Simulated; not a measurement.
Isolated molecules relaxed with PBE0-D4/def2-TZVP; ΔE leaves out vibrations. CCSD(T)/CBS adds triple-zeta CCSD(T) − MP2 to the extrapolated MP2 energy (def2 sets, frozen cores). DFT in def2-TZVPP. For Ge outer-core shells are correlated without core-valence functions, which leaves a few kJ/mol of doubt a bond. Scalar relativity is left out up to krypton. One conformer a species, not always the lowest.

`[SiH3][GeH2][CH2]S` → `C[SiH2][GeH2][SH]`  (isomerisation)

```csv
level,ΔE (eV)
r2SCAN-D4,-1.26
CCSD/CBS(def2),-1.19
```

(1) What does CCSD(T)/CBS give? (Best estimate.)

Largest T1 diagnostic among the species: 0.011.

## Answers

(1) The calculation gave: -1.18 eV. The listed levels differ from it by -0.08, -0.01 eV.

In def2-TZVPP, CCSD(T) changes the Hartree–Fock value by +0.10 eV (the triples alone add +0.01 eV) and MP2 changes it by +0.08 eV.

CCSD(T)/CBS has its own doubt, a few kJ/mol and more with outer-core shells, so smaller differences from it don't rank the levels.

Wall-clock times of runs on species here (12 atoms): PBE0-D4/def2-TZVPP single point (2 runs), 3.7 to 5.5 s each; CCSD(T)/def2-TZVPP single point (2 runs), 3.5 to 5.3 min each. They ran on 4 threads of Arm Neoverse V1 or Arm Neoverse V2. The hosts were shared with other jobs. The program was a development build.
